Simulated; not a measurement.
Basis-set extrapolation for `C[SiH]1[CH2][AlH]1` (PBE0-D4/def2-TZVP geometry, frozen core). Multiplicity 1, RHF reference.

|  | def2-TZVPP | def2-QZVPP |
| --- | --- | --- |
| HF | -610.653250 | -610.672601 |
| MP2 correlation | -0.549429 | -0.585655 |
| CCSD(T) correlation | -0.624762 | not run |

Energies in hartree. Use E(X) = E(∞) + A·exp(−7.88·√X) for Hartree–Fock and E(X) = E(∞) + B·X^(−2.97) for correlation, with X = 3 and 4, and add CCSD(T) minus MP2 of the smaller set to the MP2 limit.

Problem. What is the CCSD(T) energy at the basis-set limit?

Solution. HF limit: -610.672601 + (-0.019351) × 0.13774 = -610.67527. MP2 limit: -0.585655 + (-0.036226) × 0.74074 = -0.61249. Higher-order term: -0.624762 − (-0.549429) = -0.07533. Total: -611.36309 hartree, 53.4 kcal/mol below CCSD(T)/def2-TZVPP.

Wall times of runs on this molecule (11 atoms): PBE0-D4/def2-TZVPP single point, 3.2 s; CCSD(T)/def2-TZVPP single point, 4.6 min. They ran on 2 threads of AMD EPYC 9B14. The hosts were shared with other jobs. The program was a development build.
